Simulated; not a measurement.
Pa6+, 85 electrons, occupied as [Hg] 6p5 (the NIST ground configuration). Calculated with a radial shooting solver on a logarithmic mesh with Libxc functionals: Dirac Kohn-Sham, exchange-only PBE, spin-unpolarised, spherical densities, finite nucleus; open shells fill j = l - 1/2 first; Fermi nuclear charge, rms radius 5.6995 fm.

Spin-orbit splittings of the eigenvalues, e(l+1/2) - e(l-1/2), with zeta = 2 splitting/(2l+1) and mean radii in bohr:

shell  occ.  splitting (eV)  zeta (eV)  <r> j=l-1/2  <r> j=l+1/2
2p        6            3625       2417      0.04661      0.05670
3p        6           832.7      555.1       0.1406       0.1588
3d       10           170.0      67.99       0.1370       0.1424
4p        6           215.9      144.0       0.3242       0.3605
4d       10           39.85      15.94       0.3578       0.3688
4f       14           10.28      2.937       0.3595       0.3649
5p        6           50.64      33.76       0.7097       0.7873
5d       10           7.604      3.041       0.8813       0.9080
6p        5           10.37      6.916        1.569        1.734

The calculation behind this took 0.18 s of wall time on one thread (processor not recorded).
